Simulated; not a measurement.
Results of a calculation; reference values are marked as such.
All-electron atom: Am II in [Rn] 5f7 7s1. Level of theory: Dirac Kohn-Sham, PBE, spin-unpolarised, spherical densities, point nucleus; open shells are shared between the two j in proportion to 2j + 1; speed of light set to 205.554 atomic units (1.5 times the physical value, a model run) (a radial shooting solver on a logarithmic mesh with Libxc functionals).

Unscreened Slater integrals over Kohn-Sham orbitals (eV). Large and small components are both included. Empty in this configuration: 6d3/2.

F0(7s1/2,7s1/2): 5.9762
F0(7s1/2,5f7/2): 7.6004
G3(7s1/2,5f7/2): 0.38153
F0(7s1/2,5f5/2): 7.6086
G3(7s1/2,5f5/2): 0.37077
F0(7s1/2,6p3/2): 7.3510
G1(7s1/2,6p3/2): 0.61481
F0(7s1/2,6d3/2): 6.7493
G2(7s1/2,6d3/2): 2.2653
F0(5f7/2,5f7/2): 19.760
F2(5f7/2,5f7/2): 9.6681
F4(5f7/2,5f7/2): 6.2621
F6(5f7/2,5f7/2): 4.5795
F0(5f7/2,5f5/2): 19.895
F2(5f7/2,5f5/2): 9.7417
F4(5f7/2,5f5/2): 6.3126
G2(5f7/2,5f5/2): 9.7368
G4(5f7/2,5f5/2): 6.3099
G6(5f7/2,5f5/2): 4.6156
F0(5f7/2,6p3/2): 15.243
F2(5f7/2,6p3/2): 6.5186
G2(5f7/2,6p3/2): 4.1808
G4(5f7/2,6p3/2): 3.0809
F0(5f7/2,6d3/2): 10.665
F2(5f7/2,6d3/2): 3.2688
G3(5f7/2,6d3/2): 1.4087
G5(5f7/2,6d3/2): 1.0475
F0(5f5/2,5f5/2): 20.032
F2(5f5/2,5f5/2): 9.8182
F4(5f5/2,5f5/2): 6.3653
F0(5f5/2,6p3/2): 15.301
F2(5f5/2,6p3/2): 6.4947
G2(5f5/2,6p3/2): 4.1035
G4(5f5/2,6p3/2): 3.0337
F0(5f5/2,6d3/2): 10.685
F2(5f5/2,6d3/2): 3.2322
G1(5f5/2,6d3/2): 1.8681
G3(5f5/2,6d3/2): 1.3658
F0(6p3/2,6p3/2): 13.382
F2(6p3/2,6p3/2): 7.3050
F0(6p3/2,6d3/2): 10.062
F2(6p3/2,6d3/2): 4.6651
G1(6p3/2,6d3/2): 5.2201
G3(6p3/2,6d3/2): 3.2255
F0(6d3/2,6d3/2): 8.4416
F2(6d3/2,6d3/2): 4.3424

Time and hardware: the run behind this took 0.27 s on one thread (processor not recorded).
